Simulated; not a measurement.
Correlation energies from several functionals, in hartree. Species: Og [Rn] 5f14 6d10 7s2 7p6; Ca [Ar] 4s2; N [He] 2s2 2p3. All-electron calculation, non-relativistic Kohn-Sham, exchange-only LDA, spin-polarised, spherical densities, point nucleus. Program: a radial shooting solver on a logarithmic mesh with Libxc functionals. Every spin shell is full or empty, so the densities are truly spherical. Functionals are evaluated on that one density, not self-consistently.

| functional | Og | Ca | N |
|---|---|---|---|
| PW92 | -12.883 | -1.5741 | -0.42459 |
| VWN5 | -12.931 | -1.5811 | -0.42699 |
| PZ | -12.904 | -1.5717 | -0.41906 |
| Wigner | -6.4039 | -1.0182 | -0.26674 |
| LYP | -6.5797 | -0.83162 | -0.19167 |
| AM05 | -12.232 | -1.4300 | -0.37827 |
| revTPSS | -7.9026 | -0.79664 | -0.19039 |
| Tao-Mo | -7.7174 | -0.71437 | -0.15083 |

Run times: 3 timed runs behind this took 0.09 to 0.31 s of wall time each, on one thread (processor not recorded).
